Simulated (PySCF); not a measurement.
**MP2, SCS-MP2 and SOS-MP2 from spin components**

System: isobutene (C4H8), singlet, at a GFN2-xTB geometry. Level: MP2/cc-pVDZ run with PySCF. Sums are taken with unrounded values, so a last digit can differ.

PySCF was given this input:
```python
from pyscf import gto, scf, mp

mol = gto.M(
    atom='''
C    -0.00358310   -0.00726810    1.44953113
C    -0.00031404   -0.00063701    0.12704302
H    -0.00279626    0.90390212    2.02374365
H    -0.00718605   -0.92415062    2.01456675
C     0.00471228    1.26727735   -0.67219236
H     0.00522655    2.14004904   -0.02485143
H     0.88583506    1.30548006   -1.31233657
H    -0.87305594    1.30972549   -1.31666310
C    -0.00135772   -1.26047284   -0.68488177
H    -0.00505058   -2.13969210   -0.04633590
H    -0.87930414   -1.29223249   -1.32972503
H     0.87958687   -1.29647792   -1.32539850
''',
    basis='cc-pvdz',
    verbose=4,
    max_memory=1800,
)

mf = scf.RHF(mol)
mf.kernel()

pt = mp.MP2(mf, frozen=4)
pt.kernel()
print('E(MP2) = %.10f' % pt.e_tot)
```

It gave an SCF energy of -156.123818 Eh, a same-spin correlation energy of -0.128369 Eh and an opposite-spin one of -0.432123 Eh.

Q: Work out the MP2, SCS-MP2 (6/5 and 1/3) and SOS-MP2 (1.3 and 0) correlation and total energies.

A: MP2: -0.432123 + (-0.128369) = -0.560491 Eh, total -156.684309 Eh, as the program printed. SCS-MP2: 1.2 × (-0.432123) + (-0.128369)/3 = -0.561337 Eh, total -156.685155 Eh. SOS-MP2: 1.3 × (-0.432123) = -0.561759 Eh, total -156.685577 Eh. Opposite spins carry 77 % of the MP2 correlation; same-spin pairs are already kept apart by exchange.
